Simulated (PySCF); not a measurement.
Method: PBE-D3(BJ)/def2-TZVP (PySCF). All species are isolated molecules in the gas phase. One relaxed conformer stands for a flexible species; it need not be the lowest. Excitations are Tamm–Dancoff values on a coarser integration grid. The basis has no diffuse functions, so Rydberg states are missing or too high.

Reference species (SMILES): `[H]/N=[SiH]/[SiH2]N` (neutral, multiplicity 1).

```
Property                Value
-------------------  --------
S1–T1 gap (TDA)       0.63 eV
HOMO                 -5.98 eV
T1 excitation (TDA)   3.00 eV
HOMO–LUMO gap         3.39 eV
```

After one change: the S1–T1 gap (TDA) drops by 0.38 eV; the HOMO rises by 0.16 eV; the T1 excitation (TDA) drops by 0.15 eV; the HOMO–LUMO gap falls by 0.40 eV.

### Question
Which change was made? The new species is one of these.
A) `N[SiH2]N=[SiH2]`
B) `N/[SiH]=N/[SiH3]`
C) `[H]/N=[Si](/N)[SiH3]`

### Answer
A, `N[SiH2]N=[SiH2]`
